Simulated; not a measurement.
```xyz
8

C     0.574   -0.527    0.887
Si    0.186   -0.198   -0.894
F    -0.760   -1.339   -1.489
C    -0.737    1.393   -1.056
N    -1.210    2.436   -1.198
H    -0.357   -0.629    1.452
H     1.157   -1.443    0.997
H     1.147    0.306    1.301
```

Total charge 0; spin multiplicity 2.

List the PBE0/def2-TZVPP orbital energies in eV (the Gaussian-basis code of the program). (Best estimate.)

Computed: α occupied: -1804.74, -674.49, -391.93, -279.09, -278.85, -146.90, -101.65, -101.57, -101.50, -33.88, -25.72, -20.80, -16.83, -14.57, -13.38, -13.14, -12.42, -12.31, -11.36, -10.56, -10.26, -10.15, -6.96. α empty: -1.11, -0.53, 1.31, 1.64, 1.80, 2.29, 2.53, 2.82. β occupied: -1804.64, -674.43, -391.88, -279.09, -278.81, -146.77, -101.50, -101.43, -101.34, -33.75, -25.62, -20.66, -16.50, -14.42, -13.14, -12.97, -12.30, -12.25, -11.15, -10.35, -10.17, -10.01. β empty: -3.08, -0.83, -0.05, 1.50, 1.99, 2.26, 2.58, 2.65. ⟨S²⟩ = 0.753.
